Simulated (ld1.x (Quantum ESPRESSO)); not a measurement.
# Pseudopotential generation for Sr (Z = 38): PAW, PBE, scalar-relativistic.

```json
{
 "Element": "Sr",
 "Generator": "ld1.x (Quantum ESPRESSO) 7.5",
 "Type": "PAW",
 "Functional": "PBE",
 "Relativity": "scalar-relativistic",
 "Frozen core": "[Kr]",
 "Valence charge": "2",
 "Reference configuration": "4d0 5s1 5p0 (charge +1)",
 "Partial waves": "5s (bound): rcut 3.25, rcutus 4.00 bohr; 5s channel at 1.9 Ry: rcut 3.25, rcutus 4.00 bohr; 5p (bound, empty): rcut 2.80, rcutus 3.10 bohr; 5p channel at 1.15 Ry: rcut 2.80, rcutus 3.10 bohr; 4d (bound, empty): rcut 1.90, rcutus 2.15 bohr; 4d channel at 0.4 Ry: rcut 1.90, rcutus 2.15 bohr",
 "Local potential": "all-electron potential smoothed inside 2.70 bohr (lloc = -1)",
 "Core correction": "a·sin(br)/r model core, default radius (core density twice the valence density)",
 "Augmentation charge": "PSQ, inside the norm-conserving radii"
}
```

**Question.** Does the generator finish with these settings?

**Answer.** No. ld1.x (Quantum ESPRESSO) 7.5 stopped with "new_paw_hamiltonian: negative rho": the spherical valence density built from the smooth waves and the augmentation charge turned negative at some radius.

Time and hardware: a run of the calculation behind this lasted 0.79 s of wall time on one thread (processor not recorded).
